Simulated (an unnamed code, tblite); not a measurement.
Cost and result up the ladder for `C[Si](C)(C)O[Si](C)(C)O[Si](C)(C)O[Si](C)(C)O[Si](C)(C)O[Si](C)(C)O[Si](C)(C)C` (77 atoms). Total charge 0; singlet. Geometry: PBE-D4/def2-SVP.

```xyz
77

C     5.204    1.665   -3.446
Si    3.565    1.122   -2.687
C     2.702   -0.128   -3.804
C     3.830    0.412   -0.959
O     2.579    2.491   -2.602
Si    1.647    3.407   -1.558
C     2.633    3.931   -0.050
C     0.992    4.860   -2.546
O     0.353    2.494   -0.996
Si   -0.684    1.274   -1.473
C    -1.060    1.437   -3.308
C    -2.189    1.365   -0.371
O     0.127   -0.185   -1.223
Si   -0.070   -1.849   -1.186
C    -0.747   -2.432   -2.842
C     1.590   -2.609   -0.774
O    -1.131   -2.268    0.039
Si   -2.668   -2.684    0.564
C    -2.499   -4.255    1.578
C    -3.831   -2.883   -0.895
O    -3.282   -1.450    1.506
Si   -3.052   -0.545    2.903
C    -4.308    0.842    2.873
C    -3.252   -1.666    4.402
O    -1.527    0.138    2.892
Si    0.096   -0.133    3.289
C     0.359    0.484    5.055
C     0.494   -1.976    3.171
C     1.137    0.844    2.068
H     5.044    2.124   -4.443
H     5.708    2.416   -2.803
H     5.895    0.806   -3.571
H     2.515    0.303   -4.809
H     1.727   -0.411   -3.360
H     3.309   -1.048   -3.933
H     4.414   -0.531   -0.998
H     4.381    1.126   -0.313
H     2.853    0.193   -0.483
H     2.933    3.044    0.543
H     3.546    4.488   -0.339
H     2.022    4.583    0.608
H     1.821    5.506   -2.901
H     0.436    4.501   -3.437
H     0.305    5.480   -1.936
H    -1.574    2.397   -3.521
H    -0.118    1.414   -3.893
H    -1.710    0.614   -3.669
H    -1.872    1.271    0.687
H    -2.913    0.551   -0.576
H    -2.707    2.337   -0.500
H    -1.738   -1.981   -3.054
H    -0.061   -2.146   -3.666
H    -0.864   -3.535   -2.862
H     1.504   -3.712   -0.696
H     2.344   -2.370   -1.550
H     1.963   -2.224    0.197
H    -1.748   -4.119    2.382
H    -2.166   -5.102    0.945
H    -3.463   -4.534    2.049
H    -4.845   -3.168   -0.547
H    -3.925   -1.929   -1.454
H    -3.475   -3.663   -1.598
H    -5.341    0.441    2.843
H    -4.208    1.486    3.770
H    -4.157    1.474    1.975
H    -4.265   -2.117    4.427
H    -3.107   -1.097    5.344
H    -2.515   -2.494    4.387
H    -0.275   -0.076    5.774
H     1.417    0.363    5.370
H     0.100    1.560    5.139
H     1.578   -2.154    3.330
H    -0.057   -2.563    3.935
H     0.222   -2.362    2.167
H     2.217    0.764    2.312
H     0.985    0.472    1.035
H     0.860    1.918    2.074
```

The unnamed code on 2 threads of AMD EPYC 7R13 on a shared host and a share (18 GiB) of an NVIDIA H100 80GB HBM3; xTB runs through tblite. Times are rough, summed over both states, and most runs start from the orbitals of an earlier one. PBE0-D4/def2-SVP serves as the yardstick here, not as an exact answer. The other state is a doublet.

The xTB rows come from tblite. Single mean-field runs in def2-SVP are fitted with def2-universal-jkfit. HOMO above LUMO, or a gap near zero within one spin, warns that the state may not be the lowest or that an electron is smeared out.

Raw xTB energies of ions are shifted by several eV.

| level | functions | vertical IE (eV) | difference from PBE0-D4/def2-SVP (eV) | remarks |
| --- | --- | --- | --- | --- |
| GFN2-xTB | 199 | 11.52 | 2.90 | – |
| r2SCANh-D4/def2-SVP (with forces) | 674 | 8.31 | -0.31 | – |
| GFN1-xTB | 247 | 12.13 | 3.50 | – |
| PBE-D4/def2-SVP | 674 | 7.68 | -0.94 | gap within one spin near zero (+1 doublet) |
| PBE0-D4/def2-SVP | 674 | 8.62 | 0.00 | – |

Q: Estimate how long each takes.

A: PBE-D4/def2-SVP 32 s; PBE0-D4/def2-SVP 33 s; r2SCANh-D4/def2-SVP (with forces) 63 s. On shared hardware such times vary by a factor of up to 3.

Wall time of the runs with 77 atoms in the input: PBE-D4/def2-SVP single point in the unnamed code (2 runs), 7.5 to 25 s each on one NVIDIA H100 GPU, with 2 threads; PBE0-D4/def2-SVP single point in the unnamed code (2 runs), 7.5 to 25 s each on one NVIDIA H100 GPU, with 2 threads; r2SCANh-D4/def2-SVP single point in the unnamed code (2 runs), 15 to 48 s each on one NVIDIA H100 GPU, with 2 threads. They ran on 2 threads of AMD EPYC 7R13, plus one NVIDIA H100 GPU. The machines and some GPUs were shared, and the unnamed code was a development build.
